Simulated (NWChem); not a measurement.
System meant: C₂H₉AlO; SMILES of its parts CO.[CH3][AlH2]

The following NWChem deck was run.

```
start job
memory heap 200 mb stack 900 mb global 1100 mb
geometry units angstroms noautoz
  Al     0.654524    -0.779944    -0.198916
  H      0.992549    -0.318211    -1.705571
  H      1.913446    -1.016351     0.777986
  C     -1.002942    -1.806933     0.089981
  H     -1.259869    -1.904703     1.158062
  H     -0.891183    -2.831920    -0.305505
  H     -1.876900    -1.372825    -0.425896
  C     -0.493896     2.033343    -0.122081
  O      0.231469     1.031422     0.582395
  H     -0.804188     2.831043     0.568081
  H     -1.387986     1.548381    -0.532699
  H      0.100799     2.448020    -0.950114
  H      1.003941     1.399018     1.030615
end
basis spherical
  * library def2-svp
end
dft
  xc xpbe96 cpbe96
  iterations 4
  mulliken
end
task dft energy
```

End of the output:

```
    Atom       Charge   Shell Charges
 -----------   ------   -------------------------------------------------------
    1 Al  13    12.74   2.00  1.94  0.59  0.31  5.81  1.01  0.79  0.30
    2 H    1     1.17   0.64  0.52  0.01
    3 H    1     1.17   0.64  0.52  0.01
    4 C    6     6.33   1.96  0.59  0.35  1.88  1.51  0.04
    5 H    1     0.97   0.62  0.28  0.07
    6 H    1     0.96   0.62  0.27  0.07
    7 H    1     0.97   0.62  0.28  0.07
    8 C    6     5.93   1.96  0.58  0.30  1.85  1.12  0.11
    9 O    8     7.99   1.97  0.87  0.54  2.74  1.85  0.02
   10 H    1     0.97   0.64  0.26  0.07
   11 H    1     0.95   0.64  0.25  0.07
   12 H    1     0.97   0.64  0.26  0.07
   13 H    1     0.88   0.55  0.16  0.18

 center of mass
 --------------
 x =   0.06650256 y =  -0.03529038 z =   0.01664995

 moments of inertia (a.u.)
 ------------------
         606.648298642571          -0.000000000000           0.000000000000
          -0.000000000000         198.463960037534           0.000000000000
           0.000000000000           0.000000000000         705.750229517796

     Multipole analysis of the density
     ---------------------------------

     L   x y z        total         alpha         beta         nuclear
     -   - - -        -----         -----         ----         -------
     0   0 0 0     -0.000000    -21.000000    -21.000000     42.000000

     1   1 0 0     -0.497025     -0.248512     -0.248512     -0.000000
     1   0 1 0      1.822910      0.911455      0.911455      0.000000
     1   0 0 1      0.354043      0.177021      0.177021      0.000000

     2   2 0 0    -28.198760    -63.267460    -63.267460     98.336160
     2   1 1 0      0.789521     -2.059428     -2.059428      4.908378
     2   1 0 1      1.354650     -0.215899     -0.215899      1.786449
     2   0 2 0    -21.088231   -178.425888   -178.425888    335.763545
     2   0 1 1      1.282184      2.879979      2.879979     -4.477775
     2   0 0 2    -27.913003    -33.452853    -33.452853     38.992703

 ------------------------------------------------------------------------
 dft energy failed                                                                                  0
 ------------------------------------------------------------------------
 ------------------------------------------------------------------------
  current input line :
    26: task dft energy
 ------------------------------------------------------------------------
 ------------------------------------------------------------------------
 This type of error is most commonly associated with calculations not reaching convergence criteria
 ------------------------------------------------------------------------
 For more information see the NWChem manual at https://nwchemgit.github.io

0:dft energy failed:Received an Error in Communication
```

Question: Find the fault in this run and fix the input.

Answer: The run did not converge; its last values are not results. Cause: the SCF was allowed too few iterations. This input runs:
```
start job
memory heap 200 mb stack 900 mb global 1100 mb
geometry units angstroms noautoz
  Al     0.654524    -0.779944    -0.198916
  H      0.992549    -0.318211    -1.705571
  H      1.913446    -1.016351     0.777986
  C     -1.002942    -1.806933     0.089981
  H     -1.259869    -1.904703     1.158062
  H     -0.891183    -2.831920    -0.305505
  H     -1.876900    -1.372825    -0.425896
  C     -0.493896     2.033343    -0.122081
  O      0.231469     1.031422     0.582395
  H     -0.804188     2.831043     0.568081
  H     -1.387986     1.548381    -0.532699
  H      0.100799     2.448020    -0.950114
  H      1.003941     1.399018     1.030615
end
basis spherical
  Al library def2-svp
  H library def2-svp
  C library def2-svp
  O library def2-svp
end
dft
  xc xpbe96 cpbe96
  iterations 150
  mulliken
end
task dft energy
```
It converges to -398.73308 Ha (PBE/def2-SVP).
